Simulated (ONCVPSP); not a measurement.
## What one change does to a pseudopotential (radium (Ra), ONCV)

Ra (Z = 88), optimised norm-conserving Vanderbilt (ONCV), made with ONCVPSP 4.0.1 (PBEsol, scalar-relativistic). Core [Rn], reference 7s1 7p1. Waves: 7s: rc 3.75 bohr, ncon 4, nbas 7, qcut 1.5 1/bohr, 3 projectors, debl 3.8 Ha; 7p: rc 4.00 bohr, ncon 3, nbas 6, qcut 1.8 1/bohr, 2 projectors, debl 0.7 Ha; d scattering state at 0.27 Ha: rc 3.95 bohr, ncon 4, nbas 7, qcut 2.2 1/bohr, 1 projector. Local part: polynomial inside 3.65 bohr (lpopt 5, dvloc0 0 Ha). Core correction: Teter function fitted to the true core (icmod 2), fcfact 0.7.

In the d channel the program set the typed energies aside and used -0.081 Ha.

All-electron outer shells of the reference configuration (PBEsol, scalar-relativistic, ld1.x):

| shell | level (eV) | outermost node (bohr) | outermost maximum (bohr) |
| --- | --- | --- | --- |
| 6p | -17.95 | 0.98 | 1.84 |
| 7s | -4.04 | 1.99 | 4.00 |
| 7p | -1.61 | 2.54 | 5.67 |

Change: p: debl 2.4.

Cutoffs: the cutoffs (Ha) at which the residual kinetic energy of the hardest occupied pseudo-wave falls to 1 and 0.1 mHa per electron; they do not see the model core or the augmentation charge, which bear on the density cutoff. Errors are all-electron minus pseudo energies relative to the spin-unpolarised reference configuration.

Question: What does the change do?

Answer: The potential gets neither clearly harder nor softer (1.6 Ha and 6.5 Ha → 1.6 Ha and 6.5 Ha); the lowest positive-energy flag moves from p at 20.6 eV to p at 56.0 eV; the errors of the 4 common tests hardly move; neither file shows a bound ghost.

```csv
quantity,base,changed
"cutoff, loose",1.6 Ha,1.6 Ha
"cutoff, tight",6.5 Ha,6.5 Ha
bound ghosts,none,none
GHOST(+) flags under 300 eV,"p at 20.6 eV, s at 135.5 eV, p at 266.2 eV","p at 56.0 eV, s at 135.5 eV"
"error for 7s2 7p0, meV [ΔE -2.37 eV]",-17,-17
"error for 7s1 7p0, meV [ΔE 3.10 eV]",+0.4,+0.3
"error for 7s1.5 7p0, meV [ΔE -0.19 eV]",-8.2,-8.3
"error for 6d0.5 7s1.5 7p0, meV [ΔE -1.38 eV]",-27,-27
s: phases at 3.82 bohr within 0.05 rad from the reference energy up to (Ha; the scan ends near 5),0.8,0.8
p: phases at 4.05 bohr within 0.05 rad from the reference energy up to (Ha; the scan ends near 5),0.7,0.0
d: phases at 4.00 bohr within 0.05 rad from the reference energy up to (Ha; the scan ends near 5),0.6,0.6
"rms error of d²Exc/dni dnj with the model core, mHa",0.62,0.62
```

Base: The cutoffs count occupied waves only; projector 3 of the s channel, the hardest unoccupied one, needs 18 Ha at the loose tolerance. Changed file: The cutoffs count occupied waves only; projector 3 of the s channel, the hardest unoccupied one, needs 18 Ha at the loose tolerance.

Cost: of two timed runs behind this, the shorter took 7.6 s of wall time and the longer 7.9 s, on one thread (processor not recorded).
